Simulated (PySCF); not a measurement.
**Ionisation energy of At⁺ by level of theory**

At⁺ [Xe] 4f14 5d10 6s2 6p4 (3P) → At²⁺ [Xe] 4f14 5d10 6s2 6p3 (4S), as a difference of total energies. Calculation: PySCF 2.14, in ANO-RCC-VTZP; the spin-free X2C one-electron Hamiltonian (Gaussian nucleus). Correlated levels: valence: [Xe] 4f14 5d10 frozen. The calculations carry no spin-orbit coupling.

```csv
method,ionisation energy (eV)
UHF,16.690
MP2 (valence),17.365
SCS-MP2 (valence),17.436
CCSD (valence),17.502
CCSD(T) (valence),17.528
```

Task: How much does correlation contribute at CCSD(T) (valence)?

Result: 17.528 − (16.690) = 0.838 eV, measured against UHF.

Spin-orbit coupling is strong in these open shells (close to jj coupling). The scalar numbers leave it out and a first-order estimate fails, so it can dominate the gap to the real levels.

Errors of the correlated levels include the incompleteness of this basis and the frozen core.

For comparison: 17.88 ± 0.02 eV (semi-empirical (NIST evaluation); NIST Atomic Spectra Database, ionization energies).
